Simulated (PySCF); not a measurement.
## A parent and its derivatives

The calculation used TDDFT B3LYP/def2-SVPD, vertical, gas phase, core orbitals frozen in the response in PySCF 2.14.0, density-fitted response routines. Geometries: PBE0-D3(BJ)/def2-SVP; one conformer of each isolated species. Triplets are in the Tamm–Dancoff approximation. 'Strongest' means the level of largest summed f among the lowest 10 singlets; it needn't be the same kind of state in each. Relativistic effects are left out although some hold elements past zinc.

Parent: SeMe2 (`C[Se]C`), with lowest singlet excitation energy 4.56 eV, mean static polarisability 56.3 au, LUMO energy -0.11 eV, energy of the strongest computed level 7.32 eV, S1–T1 gap 0.40 eV, HOMO–LUMO gap 5.70 eV. Its spectrum: 272 nm (f 0.000); 237 nm (f 0.015); 229 nm (f 0.027); 201 nm (f 0.044); 191 nm (f 0.000).

Shifts from the parent:

```json
{"change": "ligand (both): Me to H", "SMILES": "[H][Se][H]", "Δ S1 (eV)": "+0.67", "Δ α (au)": "-24.6", "Δ LUMO (eV)": "-0.33", "Δ strongest (eV)": "+0.75", "Δ S1−T1 (eV)": "+0.07", "Δ gap (eV)": "+0.75"}
{"change": "ligand (both): Me to OMe", "SMILES": "CO[Se]OC", "Δ S1 (eV)": "-0.82", "Δ α (au)": "+8.6", "Δ LUMO (eV)": "-1.15", "Δ strongest (eV)": "-0.61", "Δ S1−T1 (eV)": "+0.27", "Δ gap (eV)": "-0.68"}
{"change": "ligand (both): Me to CN", "SMILES": "N#C[Se]C#N", "Δ S1 (eV)": "-0.01", "Δ α (au)": "0.0", "Δ LUMO (eV)": "-2.43", "Δ strongest (eV)": "-0.24", "Δ S1−T1 (eV)": "+0.01", "Δ gap (eV)": "+0.16"}
{"change": "ligand (both): Me to F", "SMILES": "F[Se]F", "Δ S1 (eV)": "-1.70", "Δ α (au)": "-27.0", "Δ LUMO (eV)": "-2.77", "Δ strongest (eV)": "-0.88", "Δ S1−T1 (eV)": "+0.38", "Δ gap (eV)": "-1.45"}
{"change": "ligand (both): Me to CCH", "SMILES": "C#C[Se]C#C", "Δ S1 (eV)": "-0.26", "Δ α (au)": "+16.3", "Δ LUMO (eV)": "-0.83", "Δ strongest (eV)": "-0.80", "Δ S1−T1 (eV)": "-0.06", "Δ gap (eV)": "-0.17"}
{"change": "ligand (both): Me to Cl", "SMILES": "Cl[Se]Cl", "Δ S1 (eV)": "-2.01", "Δ α (au)": "+2.2", "Δ LUMO (eV)": "-3.13", "Δ strongest (eV)": "-1.11", "Δ S1−T1 (eV)": "+0.29", "Δ gap (eV)": "-2.01"}
{"change": "ligand (both): Me to SiH3", "SMILES": "[SiH3][Se][SiH3]", "Δ S1 (eV)": "+0.60", "Δ α (au)": "+30.9", "Δ LUMO (eV)": "-0.59", "Δ strongest (eV)": "-0.40", "Δ S1−T1 (eV)": "-0.06", "Δ gap (eV)": "+0.43"}
{"change": "ligand (both): Me to Br", "SMILES": "Br[Se]Br", "Δ S1 (eV)": "-2.38", "Δ α (au)": "+19.0", "Δ LUMO (eV)": "-3.36", "Δ strongest (eV)": "-1.95", "Δ S1−T1 (eV)": "+0.20", "Δ gap (eV)": "-2.43"}
```

Task: Predict the same shifts for this change: ligand (both): Me to NMe2 (`CN(C)[Se]N(C)C`).

Result: Δ lowest singlet excitation energy +0.60 eV, Δ mean static polarisability +42.3 au, Δ LUMO energy +0.26 eV, Δ energy of the strongest computed level -1.94 eV, Δ S1–T1 gap +0.27 eV, Δ HOMO–LUMO gap +0.40 eV. Spectrum: 5.16 eV (f 0.009); 5.18 eV (f 0.000); 5.23 eV (f 0.011); 5.36 eV (f 0.001); 5.38 eV (f 0.046). S1 falls most with ligand (both): Me to Br (-2.38 eV), and it rises most with ligand (both): Me to H (+0.67 eV). S1 is simply the lowest singlet of each species and needn't be the same kind of state throughout. Over these 9 changes the shifts of S1 and of the HOMO–LUMO gap correlate with r = 0.99.

Lowest levels of each derivative:
- `[H][Se][H]`: 5.23 eV (f 0.000); 5.39 eV (f 0.058); 6.99 eV (f 0.000)
- `CN(C)[Se]N(C)C`: 5.16 eV (f 0.009); 5.18 eV (f 0.000); 5.23 eV (f 0.011)
- `CO[Se]OC`: 3.74 eV (f 0.000); 4.49 eV (f 0.000); 5.74 eV (f 0.003)
- `N#C[Se]C#N`: 4.55 eV (f 0.000); 5.22 eV (f 0.001); 6.10 eV (f 0.003)
- `F[Se]F`: 2.86 eV (f 0.000); 3.72 eV (f 0.001); 6.44 eV (f 0.111)
- `C#C[Se]C#C`: 4.29 eV (f 0.000); 4.64 eV (f 0.001); 5.47 eV (f 0.002)
- `Cl[Se]Cl`: 2.55 eV (f 0.001); 2.76 eV (f 0.000); 5.07 eV (f 0.010)
- `[SiH3][Se][SiH3]`: 5.16 eV (f 0.022); 5.29 eV (f 0.000); 5.76 eV (f 0.001)
- `Br[Se]Br`: 2.18 eV (f 0.001); 2.57 eV (f 0.000); 4.16 eV (f 0.018)

Cost: 10 timed runs behind this (TDDFT B3LYP/def2-SVPD; inputs of 3 to 19 atoms) took 1 s to 2.1 min of wall time each (median 7.5 s), on one thread of Arm Neoverse N1 or Arm Neoverse V1 (where recorded). Some hosts were shared, so the times are rough.
